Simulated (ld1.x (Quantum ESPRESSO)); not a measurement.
Logarithmic derivatives: protactinium (Pa), TM

protactinium (Pa), norm-conserving Troullier–Martins (Kleinman–Bylander form), made with ld1.x (Quantum ESPRESSO) 7.5 (PBE, scalar-relativistic). Core [Rn], reference 5f2 6d2 7s1 7p0. Waves: 7s (bound): rc 3.10 bohr; 7p (bound, empty): rc 4.20 bohr; 6d (bound): rc 3.95 bohr; 5f (bound): rc 1.35 bohr. Local part: the f channel. Core correction: Bessel-smoothed model core, default radius (core density twice the valence density).

The phase is arctan(r·u′/u) with u = r·R(r), unwrapped; energies in Ry, scanned from -2 to 5 Ry. A pole is an energy at which the radial function vanishes at the test radius. The pseudo phase is shifted by a multiple of π to meet the all-electron one at the reference energy, and phase errors are pseudo minus all-electron; the curves can meet again beyond the range given. Levels narrower than the energy grid can be missing from the lists of poles. n/a: not evaluated, since a narrow level or a reset projector energy made the automatic matching unsafe.

Task: For each channel, where are the poles, and over which energies does the pseudopotential scatter like the atom?

Result:

```tsv
channel	radius (bohr)	reference energy (Ry)	poles, all-electron	poles, pseudo	unbroken range about the reference energy with phases within 0.05 rad	phase error 1 Ry above the reference energy (rad)
s	4.57	-0.28	0.21, 3.11	0.19, 1.72, 4.50	below 0.6	-0.070
p	4.57	-0.08	0.94, 4.16	0.81, 2.93	n/a	n/a
d	4.57	-0.14	0.05, 2.21	0.05, 2.21	below 3.5	+0.007
f	4.57	-0.12	-0.10, 1.59, 4.24	-0.10, 1.59, 4.24	the whole range	+0.001
```

Note: ghost states, extra bound levels that the all-electron valence spectrum of the same l lacks: s at -382.1 eV, p at -255.9 eV, s at -93.1 eV, d at -34.9 eV, p at -26.2 eV. A true bound ghost makes a file unfit for plane-wave use.

Phases in the d channel:

```tsv
E (Ry)	all-electron	pseudo
-2.00	1.412	1.412
-1.76	1.401	1.401
-1.52	1.387	1.387
-1.28	1.368	1.368
-1.04	1.341	1.341
-0.80	1.299	1.300
-0.56	1.215	1.215
-0.32	0.887	0.887
-0.08	-1.299	-1.299
0.16	-1.665	-1.665
0.40	-1.814	-1.813
0.64	-2.019	-2.018
0.88	-2.669	-2.661
1.12	-4.018	-4.013
1.36	-4.429	-4.428
1.60	-4.569	-4.569
1.84	-4.642	-4.642
2.08	-4.690	-4.691
2.32	-4.729	-4.729
2.56	-4.764	-4.765
2.80	-4.802	-4.804
3.04	-4.851	-4.856
3.28	-4.929	-4.941
3.52	-5.101	-5.144
3.76	-5.809	-6.100
4.00	-7.247	-7.362
4.24	-7.583	-7.620
4.48	-7.694	-7.713
4.72	-7.750	-7.764
4.96	-7.785	-7.797
```

The run behind this took 2.8 s of wall time on one thread (processor not recorded).
